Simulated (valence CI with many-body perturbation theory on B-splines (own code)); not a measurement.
Energy levels of Mt⁹⁵⁺

Calculated by relativistic CI+MBPT: four valence electrons over a frozen Dirac-Fock core [Ne], a basis of 9 s, 9 p, 8 d, 6 f, 3 g, 1 h functions for each j, with the one-electron correlation potential Σ1 (screened to all orders), the two-electron term Σ2, the three-electron term Σ3, Breit, model QED; selected single and double excitations, second order for the rest, scaled by the run's own slope (own B-spline code, finite nucleus).

No measured spectrum was set against this ion. As an estimate, large intervals hold to a few tenths of a per cent, small ones and those within an open d or f shell to about a per cent.

Levels 1 to 45 of 46, with energies above the lowest level, (3s^2 3p1/2^2) J=0. "Leading %" is the weight of the configuration and term that name the level; weights of strongly mixed levels are sums over their largest components and can fall short, so below about 35 % the name and the second component can differ from the true leading terms, or belong to a minority configuration. In the jj column 3d3/2^4 stands for four electrons in 3d with j = 3/2. Lifetimes count E1, E2, E3, M1 and M2 decay at the calculated energies, and are blank where another channel may lead or the interval is too uncertain; long ones can be off by a factor of two.

```tsv
No.	Configuration	Term	J	E (eV)	Leading %	g	Lifetime	Leading jj
1	3s2 3p2	3P	0	0.0	67			3s^2 3p1/2^2 (100 %)
2	3s2 3p2	3P	1	2552.9	100	1.473	11.3 ps	3s^2 3p1/2 3p3/2 (100 %)
3	3s2 3p2	1D	2	2565.6	66	1.132	93.1 ps	3s^2 3p1/2 3p3/2 (100 %)
4	3s 3p3	3P°	2	2875.5	48	1.451	12.5 ps	3s 3p1/2^2 3p3/2 (96 %)
5	3s 3p3	1P°	1	2909.0	22	1.022	63.3 fs	3s 3p1/2^2 3p3/2 (68 %)
6	3s2 3p 3d	3F°	2	2913.2	73	0.751	30.6 ps	3s^2 3p1/2 3d3/2 (97 %)
7	3s2 3p 3d	3D°	1	3004.9	35	0.910	4.16 fs	3s^2 3p1/2 3d3/2 (68 %)
8	3s 3p2 3d	3D	1	3244.8	49	0.460	6.74 ps	3s 3p1/2^2 3d3/2 (100 %)
9	3s 3p2 3d	3D	2	3258.2	30	1.075	5.80 ps	3s 3p1/2^2 3d3/2 (100 %)
10	3s2 3p 3d	3P°	2	3428.6	48	1.263	339 fs	3s^2 3p1/2 3d5/2 (100 %)
11	3s2 3p 3d	3F°	3	3433.4	46	1.079	401 fs	3s^2 3p1/2 3d5/2 (100 %)
12	3s 3p2 3d	3D	3	3752.5	40	1.307	394 fs	3s 3p1/2^2 3d5/2 (100 %)
13	3s 3p2 3d	3D	2	3778.0	27	1.030	369 fs	3s 3p1/2^2 3d5/2 (100 %)
14	3s2 3p2	3P	2	5135.4	66	1.299	2.77 ps	3s^2 3p3/2^2 (99 %)
15	3s2 3p2	1S	0	5168.7	66		3.41 ps	3s^2 3p3/2^2 (99 %)
16	3s 3p3	3D°	2	5407.8	50	1.489	46.2 fs	3s 3p1/2 3p3/2^2 (93 %)
17	3s 3p3	3D°	3	5440.7	95	1.286	67.3 fs	3s 3p1/2 3p3/2^2 (95 %)
18	3s 3p3	3P°	0	5451.7	76		49.0 fs	3s 3p1/2 3p3/2^2 (76 %)
19	3s 3p3	1D°	2	5471.1	44	1.105	22.4 fs	3s 3p1/2 3p3/2^2 (58 %)
20	3s 3p3	3P°	1	5477.2	22	1.213	34.9 fs	3s 3p1/2 3p3/2^2 (65 %)
21	3s 3p3	3P°	1	5504.4	36	1.299	6.53 fs	3s 3p1/2 3p3/2^2 (99 %)
22	3s2 3p 3d	3F°	3	5532.0	49	1.050	9.79 fs	3s^2 3p3/2 3d3/2 (95 %)
23	3s2 3p 3d	3P°	0	5553.7	76		5.95 fs	3s^2 3p3/2 3d3/2 (76 %)
24	3s2 3p 3d	3P°	1	5554.3	35	1.127	4.50 fs	3s^2 3p3/2 3d3/2 (65 %)
25	3s 3p3	1D°	2	5557.5	33	1.035	3.76 fs	3s^2 3p3/2 3d3/2 (52 %)
26	3s 3p2 3d	5F	2	5750.9	36	1.063	255 fs	3s 3p1/2 3p3/2 3d3/2 (89 %)
27	3s 3p2 3d	5D	0	5758.8	77		1.25 ps	3s 3p1/2 3p3/2 3d3/2 (97 %)
28	3s 3p2 3d	5D	1	5761.8	47	1.068	321 fs	3s 3p1/2 3p3/2 3d3/2 (100 %)
29	3s 3p2 3d	5F	3	5771.3	39	1.088	275 fs	3s 3p1/2 3p3/2 3d3/2 (100 %)
30	3s 3p2 3d	3G	4	5800.1	34	1.107	3.51 ps	3s 3p1/2 3p3/2 3d3/2 (99 %)
31	3p4	3P	2	5804.2	32	1.250	33.2 fs	3s 3p1/2 3p3/2 3d3/2 (50 %)
32	3s 3p2 3d	3F	2	5819.7	48	0.897	20.9 fs	3s 3p1/2 3p3/2 3d3/2 (82 %)
33	3p4	1S	0	5830.9	35		29.5 fs	3p1/2^2 3p3/2^2 (53 %)
34	3s 3p2 3d	1F	3	5837.9	27	1.061	8.41 fs	3s 3p1/2 3p3/2 3d3/2 (100 %)
35	3s 3p2 3d	3D	1	5847.5	24	1.144	7.79 fs	3s 3p1/2 3p3/2 3d3/2 (100 %)
36	3s 3p2 3d	3F	3	5850.2	26	1.076	8.29 fs	3s 3p1/2 3p3/2 3d3/2 (100 %)
37	3s 3p2 3d	3D	1	5852.4	38	1.211	7.95 fs	3s 3p1/2 3p3/2 3d3/2 (100 %)
38	3s 3p2 3d	3D	2	5862.0	16	1.208	5.50 fs	3s 3p1/2 3p3/2 3d3/2 (81 %)
39	3s2 3d2	3F	2	5894.5	22	0.984	4.10 fs	3s 3p1/2 3p3/2 3d3/2 (47 %)
40	3s 3p2 3d	3D	1	5903.1	35	0.995	3.99 fs	3s 3p1/2 3p3/2 3d3/2 (100 %)
41	3s2 3d2	3P	0	5909.3	25		5.05 fs	3s^2 3d3/2^2 (39 %)
42	3s2 3d2	3F	2	5959.0	32	0.891	2.75 fs	3s 3p1/2 3p3/2 3d3/2 (48 %)
43	3s2 3p 3d	3F°	4	5973.9	99	1.219	6.93 ps	3s^2 3p3/2 3d5/2 (99 %)
44	3s2 3p 3d	1D°	2	5992.1	45	1.189	449 fs	3s^2 3p3/2 3d5/2 (99 %)
45	3s2 3d2	3P	0	6000.5	34		2.51 fs	3s^2 3d3/2^2 (54 %)
```

The ionisation energy to 3s2 3p 2P°_1/2 of the next ion comes out as 17916 eV (NIST: 17900 ± 400 eV (theoretical)). All 46 levels together are meant to be complete up to 6036.4 eV.

Run time: the calculation behind this needed 31 s of wall time on one thread of Arm Neoverse V1. The host was shared with other jobs.
